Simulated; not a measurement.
Lr89+, 14 electrons, occupied as [Ne] 3s2 3p2. Calculated with a radial shooting solver on a logarithmic mesh with Libxc functionals: scalar-relativistic Kohn-Sham, LDA (Slater exchange, VWN5 correlation), spin-polarised, spherical densities, finite nucleus; open shells are filled with parallel spins first (spin-orbit coupling, left out, can overturn this in heavy ions); Fermi nuclear charge, rms radius 5.95 fm (estimated from 0.836 A^(1/3) + 0.57 fm).

Radial electron density D(r) = 4 pi r^2 rho(r):

```
   r/bohr * D(r) (the largest magnitude, 181, reaches the edge; | marks zero)
 0.001142 |             *
 0.001417 |                 *
 0.001745 |                     *
 0.002165 |                          *
 0.002688 |                               *
 0.003309 |                                    *
 0.004107 |                                         *
 0.005056 |                                            *
 0.006275 |                                             *
 0.007726 |                                             *
 0.009589 |                                          *
   0.0119 |                                       *
  0.01465 |                                    *
  0.01819 |                                      *
  0.02239 |                                           *
  0.02779 |                                                  *
  0.03421 |                                                      *
  0.04246 |                                                  *
   0.0527 |                                     *
  0.06489 |                        *
  0.08053 |                *
  0.09915 |              *
   0.1231 |            *
   0.1515 |       *
    0.188 |  *
   0.2334 |*
   0.2873 *
   0.3566 *
```

D(r) has 2 maxima, at r = 0.00653, 0.0345 bohr, and minima at 0.0154 bohr, inside which lie 1.89 electrons.

Time and hardware: the run behind this took 0.15 s of wall time on one thread (processor not recorded).
